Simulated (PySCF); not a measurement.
The dipole of `C=CCOC(=S)O[SiH3]` from its density and from atomic charges.

Coordinates (GFN2-xTB, Å) and charges (e) from the PBE0/pcSseg-1 density (PySCF):

```
atom       x       y       z  Mulliken      IAO  Hirshfeld  ESP-fitted
  C1   2.732   1.416  -0.180   -0.1410  -0.3045    -0.0897     -0.4644
  C2   1.779   0.735   0.423   -0.2461  -0.1403    -0.0443     -0.1308
  C3   1.157  -0.505  -0.133   +0.0961  -0.0613    +0.0073     +0.1925
  O4  -0.259  -0.389  -0.007   -0.4799  -0.3137    -0.0748     -0.2255
  C5  -1.017  -1.426  -0.359   +0.4173  +0.3020    +0.1641     +0.4474
  S6  -0.447  -2.842  -0.917   -0.1845  -0.2139    -0.2136     -0.3441
  O7  -2.291  -1.192  -0.207   -0.5307  -0.5320    -0.1726     -0.4351
 Si8  -2.933   0.221   0.394   +0.6799  +0.8538    +0.3949     +0.6612
  H9   3.125   1.117  -1.138   +0.1190  +0.1505    +0.0511     +0.2065
 H10   3.168   2.294   0.264   +0.1261  +0.1600    +0.0535     +0.2022
 H11   1.385   1.043   1.382   +0.1172  +0.1538    +0.0478     +0.1301
 H12   1.418  -0.654  -1.187   +0.1426  +0.1563    +0.0434     +0.0474
 H13   1.487  -1.393   0.425   +0.1565  +0.1630    +0.0400     +0.0427
 H14  -2.455   0.398   1.761   -0.0916  -0.1291    -0.0711     -0.1179
 H15  -4.335  -0.145   0.284   -0.0953  -0.1185    -0.0660     -0.0960
 H16  -2.521   1.331  -0.458   -0.0856  -0.1259    -0.0699     -0.1161
```

Q: Form Σ q r in debye for every column and set it beside the full dipole.

A: The full density gives (0.68, 3.71, 1.34) D, 4.00 D in size; dipole vectors point from the negative to the positive end.

```csv
scheme,μx,μy,μz,size (D),share of the full size (%),angle to the full dipole (°)
Mulliken,2.47,2.72,0.56,3.72,93,33
IAO,1.12,3.76,1.46,4.19,105,6
Hirshfeld,0.11,2.72,0.96,2.88,72,8
ESP-fitted,0.63,3.81,1.38,4.10,103,1
```

Q: Which set comes closest?

A: Length of the difference vector: ESP-fitted 0.13 D, IAO 0.46 D, Hirshfeld 1.20 D, Mulliken 2.19 D. Closest: ESP-fitted. ESP charges are fitted to the potential around the molecule, whose slowest-falling term is the dipole's. 

Q: What is left for the Hirshfeld atoms' own dipoles?

A: The Hirshfeld atoms' densities add up to the full density, so μ = Σ q r + Σ (atomic dipoles). The atomic dipoles sum to (0.68, 3.71, 1.34) − (0.11, 2.72, 0.96) = (0.57, 0.98, 0.38) D, 1.20 D in size.

Q: With the origin at the mean of the coordinates, (0.000, 0.001, 0.022) Å, which are the largest single terms, by size, of the Hirshfeld dipole along the direction of the full one?

A: S6 +3.10, O7 +1.30, C5 -1.28, C1 -0.74, H10 +0.71 D; all 16 atoms together +2.86 D. The single terms depend on the origin, their sum doesn't.

Q: Give the size of the full dipole in other units.

A: 4.00 D = 1.573 au = 0.833 e·Å = 13.34 × 10⁻³⁰ C·m.

One conformer (not necessarily the lowest) at the GFN2-xTB geometry, without solvent, vibrations or thermal averaging.

Shape of the structure used: `[CH2:1]=[CH:2][CH2:3][O:4][C:5](=[S:6])[O:7][SiH3:8]`: C1–C2–C3–O4 -133°, C2–C3–O4–C5 -175°, C3–O4–C5–S6 1°, O4–C5–O7–Si8 -1°.

The PBE0/pcSseg-1 NMR shielding run behind this (16 atoms in its input) took 25 s on one thread of Arm Neoverse V2, with a peak memory of 0.84 GiB. The host was shared with other jobs, which can slow a run.
